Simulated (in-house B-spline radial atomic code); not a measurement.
A calculation on Hs III (Hs2+): its settings, and results tabulated from the run. Level of theory: scalar-relativistic (X2C) LDA VWN5, spin-polarised, spherical fractional occupations, Fermi nucleus of rms radius 5.96664 fm; calculated with a B-spline radial code for spherical atoms.

Command:
```bash
python run_scf.py task.json out
```
Settings (nuclear radius in fm, mass in u):
```
Z                108
configuration    [Rn] 5f14 6d5 7s1
hamiltonian      x2c
method           lda,vwn
spin_polarised   True
nucleus          fermi
rms_radius       5.96664
atomic_mass      269.13365
speed_of_light   137.035999084
```

Output (hartree, bohr):
```
 radial grid: 80 intervals, B-splines of order 8, outer radius 60 bohr

 iter        energy (Eh)    residual
    1      -42583.709639    2.82e+00
    2      -42589.325113    3.50e-01
    3      -42590.059434    1.15e-01
    4      -42590.116661    4.66e-02
    5      -42590.121026    1.15e-02
    6      -42590.121887    3.42e-03
    7      -42590.122024    1.03e-03
    8      -42590.122057    8.17e-05
    9      -42590.122058    5.18e-06
   10      -42590.122058    1.11e-07

 total energy                    -42590.12206
 kinetic                           58493.8376
 electron-nucleus                -115849.0431
 Hartree                           15406.8314
 exchange-correlation               -641.7480

 orbital      occ     eigenvalue          <r>       <r^2>       <1/r>       r_max
 1s up      1.000     -6355.7858   0.00948024 0.000135395     209.359    0.004662
 1s down    1.000     -6355.7846   0.00948024 0.000135395     209.359    0.004662
 2s up      1.000     -1270.2943    0.0428934  0.00226109     51.8587     0.03659
 2s down    1.000     -1270.2885    0.0428934  0.00226108     51.8588     0.03659
 2p up      3.000      -994.6406    0.0424328  0.00223525     31.1184     0.03229
 2p down    3.000      -994.6354    0.0424327  0.00223524     31.1184     0.03229
 3s up      1.000      -337.3096     0.113879   0.0150313     17.5494      0.1062
 3s down    1.000      -337.3068     0.113879   0.0150312     17.5494      0.1062
 3p up      3.000      -263.0927      0.12141   0.0172504     12.1796      0.1123
 3p down    3.000      -263.0900      0.12141   0.0172503     12.1796      0.1123
 3d up      5.000      -208.3478     0.113144   0.0149606     10.5872     0.09338
 3d down    5.000      -208.3436     0.113144   0.0149606     10.5871     0.09338
 4s up      1.000       -94.6031     0.244846   0.0679251     7.26266      0.2356
 4s down    1.000       -94.5982     0.244846   0.0679247     7.26259      0.2356
 4p up      3.000       -70.3906     0.269858    0.082905     5.45154      0.2585
 4p down    3.000       -70.3858     0.269854   0.0829023     5.45156      0.2585
 4d up      5.000       -49.8713     0.280969   0.0908049     4.75007       0.263
 4d down    5.000       -49.8658     0.280962      0.0908     4.75014       0.263
 5s up      1.000       -23.9852        0.488     0.26668     3.26608      0.4719
 5s down    1.000       -23.9749     0.488005    0.266685     3.26606      0.4719
 5p up      3.000       -15.9368     0.556421    0.347888     2.54319      0.5319
 5p down    3.000       -15.9268      0.55639    0.347824     2.54316       0.532
 4f up      7.000       -31.1472     0.268327   0.0831618     4.37155      0.2221
 4f down    7.000       -31.1421     0.268316   0.0831539     4.37168      0.2221
 5d up      5.000        -8.6805     0.638054    0.461889     2.11205      0.5917
 5d down    5.000        -8.6691     0.637624    0.461123     2.11304      0.5917
 6s up      1.000        -4.5492       1.0301     1.18352     1.37554      0.9569
 6s down    1.000        -4.5005      1.02398     1.16893     1.38578      0.9543
 6p up      3.000        -2.5154      1.28299     1.84575     1.02652       1.155
 6p down    3.000        -2.4303      1.26951     1.80715     1.03997       1.147
 5f up      7.000        -2.2858     0.805466    0.763709     1.62347      0.6718
 5f down    7.000        -2.2608     0.799328    0.750002     1.63276      0.6711
 6d up      5.000        -0.8974      1.88793     4.07769    0.674557       1.572
 7s up      1.000        -0.9225      2.46919     6.78475    0.521936       2.228
```

Run time, properties included: 0.5 s on 1 thread of Arm Neoverse V2, on a shared host.

One-electron X2C: radii and densities carry no picture-change correction, so inner-shell <1/r> comes out high (for 1s by about 2 % at Z = 33, 5 % at 54, 10 % at 75, 30 % at 118) and <r> low.
